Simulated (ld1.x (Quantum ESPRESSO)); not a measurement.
# Logarithmic derivatives: plutonium (Pu), PAW

Pu, PAW, made with ld1.x (Quantum ESPRESSO) 7.5 (PW91, scalar-relativistic). Core [Xe] 4f14 5d10, reference 5f5 6s2 6p6 6d0 7s0 7p0 (charge +3). Waves: 6s (bound): rcut 1.90, rcutus 2.10 bohr; 7s (bound, empty): rcut 1.90, rcutus 2.10 bohr; 6p (bound): rcut 2.15, rcutus 2.70 bohr; 7p (bound, empty): rcut 2.15, rcutus 2.70 bohr; 6d (bound, empty): rcut 1.70, rcutus 2.15 bohr; 6d channel at 0.4 Ry: rcut 1.70, rcutus 2.15 bohr; 5f (bound): rcut 1.70, rcutus 2.00 bohr; 5f channel at -0.7 Ry: rcut 1.70, rcutus 2.00 bohr. Local part: all-electron potential smoothed inside 1.80 bohr (lloc = -2). Core correction: Bessel-smoothed model core inside 1.20 bohr. Augmentation charge: BG, radius 1.45 bohr.

The phase is arctan(r·u′/u) with u = r·R(r), unwrapped; energies in Ry, scanned from -8 to 5 Ry. A pole is an energy at which the radial function vanishes at the test radius. The pseudo phase is shifted by a multiple of π to meet the all-electron one at the reference energy, and phase errors are pseudo minus all-electron; the curves can meet again beyond the range given. Levels narrower than the energy grid can be missing from the lists of poles.

Q: For each channel, where are the poles, and over which energies does the pseudopotential scatter like the atom?

A:

```
channel  radius (bohr)  reference energy (Ry)  poles, all-electron      poles, pseudo  unbroken range about the reference energy with phases within 0.05 rad  phase error 1 Ry above the reference energy (rad)
      s           2.97                  -1.67          -5.50, 0.80  -5.50, 0.68, 3.89                                                              below 1.8                                             -0.003
      p           2.97                  -1.21          -3.31, 2.69        -3.31, 2.96                                                              below 4.7                                             +0.013
      d           2.97                  -1.68                -0.82              -0.82                                                        the whole range                                             +0.000
      f           2.97                  -2.09          -2.01, 2.32        -2.01, 2.33                                                              below 5.0                                             +0.000
```

Phases in the p channel:

```tsv
E (Ry)	all-electron	pseudo
-8.00	1.428	1.428
-7.52	1.421	1.421
-7.04	1.413	1.413
-6.56	1.403	1.404
-6.08	1.391	1.391
-5.60	1.375	1.375
-5.12	1.352	1.353
-4.64	1.314	1.315
-4.16	1.221	1.222
-3.68	-0.071	-0.070
-3.20	-1.625	-1.625
-2.72	-1.740	-1.740
-2.24	-1.812	-1.811
-1.76	-1.894	-1.894
-1.28	-2.031	-2.031
-0.80	-2.349	-2.348
-0.32	-3.261	-3.250
0.16	-4.126	-4.114
0.64	-4.422	-4.411
1.12	-4.548	-4.539
1.60	-4.620	-4.609
2.08	-4.667	-4.656
2.56	-4.704	-4.689
3.04	-4.734	-4.717
3.52	-4.763	-4.740
4.00	-4.792	-4.763
4.48	-4.825	-4.785
4.96	-4.869	-4.809
```

The run behind this needed 2.1 s of wall time on one thread (processor not recorded).
